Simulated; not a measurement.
The numbers below are computed, except where a source is named.
Question: The mean radii <r> (bohr) of the occupied orbitals of an atom or ion are listed with their occupations. Code: a radial shooting solver on a logarithmic mesh with Libxc functionals. Model: scalar-relativistic Kohn-Sham, PBE, spin-polarised, spherical densities, point nucleus.

| orbital | occ. | <r> |
|---|---|---|
| 1s up | 1 | 0.01007 |
| 1s down | 1 | 0.01007 |
| 2s up | 1 | 0.04236 |
| 2s down | 1 | 0.04236 |
| 2p up | 3 | 0.04256 |
| 2p down | 3 | 0.04256 |
| 3s up | 1 | 0.1106 |
| 3s down | 1 | 0.1106 |
| 3p up | 3 | 0.1202 |
| 3p down | 3 | 0.1202 |
| 3d up | 5 | 0.1107 |
| 3d down | 5 | 0.1107 |
| 4s up | 1 | 0.2361 |
| 4s down | 1 | 0.2361 |
| 4p up | 3 | 0.2647 |
| 4p down | 3 | 0.2647 |
| 4d up | 5 | 0.2734 |
| 4d down | 5 | 0.2734 |
| 4f up | 7 | 0.2601 |
| 4f down | 7 | 0.2601 |
| 5s up | 1 | 0.4682 |
| 5s down | 1 | 0.4682 |
| 5p up | 3 | 0.5420 |
| 5p down | 3 | 0.5420 |
| 5d up | 5 | 0.6138 |
| 5d down | 5 | 0.6137 |
| 6s up | 1 | 0.9710 |
| 6s down | 1 | 0.9699 |
| 5f up | 7 | 0.7526 |
| 5f down | 7 | 0.7516 |
| 6p up | 3 | 1.232 |
| 6p down | 3 | 1.228 |
| 7s up | 1 | 2.617 |
| 6d up | 5 | 1.943 |
| 6d down | 4 | 1.945 |

Name the element and its charge. Open shells, if any, are filled with parallel spins first.

Answer: Z = 110, darmstadtium, charge 0: Ds in [Rn] 5f14 6d9 7s1. The 1s radius gives Z: for a bare nucleus <r> = (2 gamma + 1)/(2Z) with gamma = sqrt(1 - (Z/c)^2), 0.009967 bohr for Z = 110, and screening makes it slightly larger (0.01007 here). The occupations add up to 110, and the charge is Z minus that.

Run time: the run behind this took 0.44 s of wall time on one thread (processor not recorded).
